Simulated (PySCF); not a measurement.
All of these have the formula C9H5N. Computed with TDDFT PBE0/def2-SVPD, vertical, gas phase, core orbitals frozen in the response (PySCF). Geometries: GFN2-xTB; one conformer of each isolated species. Triplets are in the Tamm–Dancoff approximation.

A. `C#Cc1cccc(C#N)c1`
B. `C(#C)c1c(cccc1)C#N`
C. `C#Cc1ccc(C#N)cc1`

Lowest singlet levels (six at most, fewer where fewer were computed) with oscillator strengths:

1. 4.68 eV (f 0.069); 5.04 eV (f 0.142); 5.08 eV (f 0.000); 5.83 eV (f 0.502); 6.01 eV (f 0.000); 6.11 eV (f 0.168); T1 3.34 eV
2. 4.84 eV (f 0.558); 4.91 eV (f 0.004); 5.06 eV (f 0.000); 6.03 eV (f 0.195); 6.18 eV (f 0.000); 6.22 eV (f 0.009); T1 3.20 eV
3. 4.74 eV (f 0.019); 5.18 eV (f 0.190); 5.32 eV (f 0.000); 5.81 eV (f 0.586); 5.91 eV (f 0.000); 6.07 eV (f 0.161); T1 3.43 eV

Question: Which spectrum belongs to which structure?

Answer: 1 = B, 2 = C, 3 = A.
- A: S1 at 4.74 eV, HOMO→LUMO (39%), HOMO→LUMO+1 (31%), HOMO-1→LUMO (22%); Löwdin shares by element: HOMO carbon 67% or more (atoms not listed hold the other 33%); LUMO carbon 59% or more (atoms not listed hold the other 41%); HOMO -7.52 and LUMO -1.91 eV; point group Cs, 2 of its 6 listed states under f = 0.0005.
- B: S1 at 4.68 eV, HOMO→LUMO (53%), HOMO→LUMO+1 (22%), HOMO-1→LUMO (18%); Löwdin shares by element: HOMO carbon 66% or more (atoms not listed hold the other 34%); LUMO carbon 53% or more (atoms not listed hold the other 47%); HOMO -7.45 and LUMO -1.98 eV; point group Cs, 2 of its 6 listed states under f = 0.0005.
- C: S1 at 4.84 eV, HOMO→LUMO (94%); Löwdin shares by element: HOMO carbon 61% or more (atoms not listed hold the other 39%); LUMO carbon 40% or more, nitrogen 9% (atoms not listed hold the other 50%); HOMO -7.45 and LUMO -2.17 eV; point group C2v, 2 of its 6 listed states under f = 0.0005.
A and B have S1 within 0.06 eV of each other; their strongest listed levels stand at 5.81 eV (f 0.586) and 5.83 eV (f 0.502).
A and C have S1 within 0.10 eV of each other; their strongest listed levels stand at 5.81 eV (f 0.586) and 4.84 eV (f 0.558).

Timing: 3 timed runs behind this (TDDFT PBE0/def2-SVPD; inputs of 15 atoms) took 57 s to 2.1 min of wall time each, on one thread of various Arm Neoverse and Intel Xeon processors. The hosts were shared, so the times are rough.
